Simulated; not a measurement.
Ligand exchange: C3H7Cl + BHBr2 → C3H8 + BBr2Cl

Species: C3H7Cl (2-chloropropane) `CC(C)Cl`, singlet; BHBr2 `BrBBr`, singlet; C3H8 (propane) `CCC`, singlet; BBr2Cl `ClB(Br)Br`, singlet. The partners trade Cl for H: C–Cl and B–H bonds give way to C–H and B–Cl.

Shapes, held fixed at every level: PBE0-D4/def2-TZVP. Programs: an electronic-structure code. The zero-point and thermal change to 298 K, harmonic and unscaled (PBE0-D4/def2-TZVP), is +4.6 kJ/mol.

| level | kind | ΔH(298 K) (kJ/mol) | less CCSD(T)/def2-TZVPP |
| --- | --- | --- | --- |
| PBE-D4/def2-TZVPP | GGA | -116.4 | -4.1 |
| r2SCAN-D4/def2-TZVPP | meta-GGA | -117.0 | -4.7 |
| PBE0-D4/def2-TZVPP | global hybrid | -116.6 | -4.3 |
| wB97M-V/def2-TZVPP | range-separated hybrid | -113.9 | -1.6 |
| MP2/def2-SVP | perturbation theory | -134.6 | -22.3 |
| MP2/def2-TZVPP | perturbation theory | -118.5 | -6.2 |
| CCSD/def2-TZVPP | coupled cluster or CI | -111.9 | +0.4 |
| CCSD(T)/def2-TZVPP | coupled cluster or CI | -112.3 | 0.0 |

The highest level, CCSD(T)/def2-TZVPP, gives ΔH(298 K) = -112.3 kJ/mol; the levels span -134.6 to -111.9. The column of differences is taken from that level and isn't an error. No measured value is set beside it here. Relativity is left out for Br. Outer-core shells of Br are correlated, in sets that cover them unevenly.

Cost: 28 timed runs behind this (inputs of 4 to 11 atoms) took 1 s to 6.8 min of wall time each (median 4.8 s), on 2 to 4 threads of Arm Neoverse V1 or Arm Neoverse V2 (where recorded). Some hosts were shared, and the program was a development build.
